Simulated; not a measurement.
A geometry optimisation was started from the structure below. [BH2]+, multiplicity 1.

```xyz
3

B      0.0154     0.0119    -0.0092
H     -1.1743    -0.0176     0.0389
H      1.1588     0.0056    -0.0297
```
Charge +1, spin multiplicity 1.

What does the optimisation end at, by B3LYP (VWN5)/def2-TZVP, unrestricted?

After 3 energy evaluations the energy has fallen by 0.44 kcal/mol and the intended bonds are there, in a shape that is linear. The end point (D∞h): minimum.

Final geometry:
```xyz
3

B      0.0000     0.0000    -0.0001
H     -1.1743    -0.0118     0.0346
H      1.1743     0.0117    -0.0345
```

No other multiplicity that converged ends lower. At the end point <S²> = 0.00. Bonds are judged by distance (1.2 times the sum of covalent radii, 1.32 for bridging hydrogen, 1.5 where pieces are held stiffly; atoms across a flat four-ring of two O, N, S or halogen bridges, and doubly bridged s-block atoms, are not joined).
